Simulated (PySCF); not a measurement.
Intended: C$_{3}$H$_{5}$O, charge -1, singlet, geometry from GFN2-xTB, HF/6-31G*, IEF-PCM(water) run with PySCF.

Here is a job for PySCF.
```python
from pyscf import gto, scf, solvent

mol = gto.M(
    atom='''
O    -0.676534    0.120809    1.218495
C    -0.061269    0.128940    0.108473
C     0.326122    1.211839   -0.611460
C     0.290182   -1.256711   -0.499632
H     0.903076   -1.822173    0.205539
H     0.125148    2.217325   -0.269084
H     0.850117    1.122950   -1.554894
H     0.830138   -1.163729   -1.442472
H    -0.626420   -1.825252   -0.671333
''',
    basis='6-31g*',
    charge=-1,
    spin=0,
    verbose=4,
)

mf = scf.RHF(mol)
mf.PCM()
mf.kernel()
```

Output, abridged:

```
PySCF version 2.14.0

[INPUT] verbose = 4
[INPUT] num. atoms = 9
[INPUT] num. electrons = 32
[INPUT] charge = -1
[INPUT] spin (= nelec alpha-beta = 2S) = 0
[INPUT] symmetry False subgroup None
[INPUT] Mole.unit = angstrom
[INPUT] Symbol           X                Y                Z      unit          X                Y                Z       unit  Magmom
[INPUT]  1 O     -0.676534000000   0.120809000000   1.218495000000 AA   -1.278463973956   0.228295923383   2.302621834152 Bohr   0.0
[INPUT]  2 C     -0.061269000000   0.128940000000   0.108473000000 AA   -0.115781629926   0.243661286501   0.204984261910 Bohr   0.0
[INPUT]  3 C      0.326122000000   1.211839000000  -0.611460000000 AA    0.616281263195   2.290043817067  -1.155491936127 Bohr   0.0
[INPUT]  4 C      0.290182000000  -1.256711000000  -0.499632000000 AA    0.548364506279  -2.374839607728  -0.944167643069 Bohr   0.0
[INPUT]  5 H      0.903076000000  -1.822173000000   0.205539000000 AA    1.706566309668  -3.443407921577   0.388412417917 Bohr   0.0
[INPUT]  6 H      0.125148000000   2.217325000000  -0.269084000000 AA    0.236495445037   4.190136979151  -0.508495064502 Bohr   0.0
[INPUT]  7 H      0.850117000000   1.122950000000  -1.554894000000 AA    1.606488303837   2.122067951580  -2.938323812729 Bohr   0.0
[INPUT]  8 H      0.830138000000  -1.163729000000  -1.442472000000 AA    1.568733465594  -2.199129093214  -2.725877022354 Bohr   0.0
[INPUT]  9 H     -0.626420000000  -1.825252000000  -0.671333000000 AA   -1.183762238950  -3.449226388315  -1.268635508383 Bohr   0.0

nuclear repulsion = 112.003742661286
number of shells = 34
number of NR pGTOs = 128
number of NR cGTOs = 66
basis = 6-31g*
ecp = {}

******** <class 'pyscf.scf.hf.RHF'> ********
method = RHF
initial guess = minao
damping factor = 0
level_shift factor = 0
DIIS = <class 'pyscf.scf.diis.CDIIS'>
diis_start_cycle = 1
diis_space = 8
diis_damp = 0
SCF conv_tol = 1e-09
SCF conv_tol_grad = None
SCF max_cycles = 50
direct_scf = True
direct_scf_tol = 1e-13
Set gradient conv threshold to 3.16228e-05
Initial guess from minao.
init E= -191.811065855873
  HOMO = -0.208392859834712  LUMO = 0.111679640461774  gap/eV = 8.70962
cycle= 1 E= -191.196818246899  delta_E= 0.614  |g|= 0.737  |ddm|= 2.65
  HOMO = 0.0267284993978434  LUMO = 0.409632408463322  gap/eV = 10.41935
cycle= 2 E= -191.274198028268  delta_E= -0.0774  |g|= 0.511  |ddm|= 1.24
  HOMO = -0.0471825296231589  LUMO = 0.42658270440967  gap/eV = 12.89181
cycle= 3 E= -191.323088273406  delta_E= -0.0489  |g|= 0.0636  |ddm|= 0.551
  HOMO = -0.0628488428156455  LUMO = 0.428234120537745  gap/eV = 13.36305
cycle= 4 E= -191.324480531628  delta_E= -0.00139  |g|= 0.0194  |ddm|= 0.0978
  HOMO = -0.0571646840160911  LUMO = 0.42894403052621  gap/eV = 13.22769
cycle= 5 E= -191.324620391157  delta_E= -0.00014  |g|= 0.00468  |ddm|= 0.0341
  HOMO = -0.0574897510694514  LUMO = 0.428654634970181  gap/eV = 13.22866
cycle= 6 E= -191.324641671848  delta_E= -2.13e-05  |g|= 0.00224  |ddm|= 0.019
  HOMO = -0.0573844881265648  LUMO = 0.428515701812307  gap/eV = 13.22202
cycle= 7 E= -191.324645358939  delta_E= -3.69e-06  |g|= 0.000735  |ddm|= 0.00824
  HOMO = -0.0573125823269867  LUMO = 0.428566998980616  gap/eV = 13.22146
cycle= 8 E= -191.324645741964  delta_E= -3.83e-07  |g|= 0.000273  |ddm|= 0.00197
  HOMO = -0.0573158144215737  LUMO = 0.428556050906458  gap/eV = 13.22125
cycle= 9 E= -191.324645789278  delta_E= -4.73e-08  |g|= 5.95e-05  |ddm|= 0.000794
  HOMO = -0.0573090974931114  LUMO = 0.428553045001541  gap/eV = 13.22098
cycle= 10 E= -191.324645791454  delta_E= -2.18e-09  |g|= 2.07e-05  |ddm|= 0.000134
  HOMO = -0.0573082213741238  LUMO = 0.428554605627822  gap/eV = 13.22100
cycle= 11 E= -191.324645791718  delta_E= -2.64e-10  |g|= 6.32e-06  |ddm|= 4.73e-05
  HOMO = -0.0573078629934387  LUMO = 0.428554200280457  gap/eV = 13.22098
Extra cycle  E= -191.324645791731  delta_E= -1.26e-11  |g|= 2.66e-06  |ddm|= 8.94e-06
converged SCF energy = -191.324645791731
```

### Question
What went wrong, and how is it mended?

### Answer
mf.PCM() returns a new object, which wasn't kept. The run ends without an error, but with the wrong result: -191.32465 Eh against -191.43230 Eh for the correct input (67.6 kcal/mol). Mend: mf = mf.PCM().
```diff
 mf = scf.RHF(mol)
-mf.PCM()
+mf = mf.PCM()
+mf.with_solvent.method = 'IEF-PCM'
+mf.with_solvent.eps = 78.3553
 mf.kernel()
```
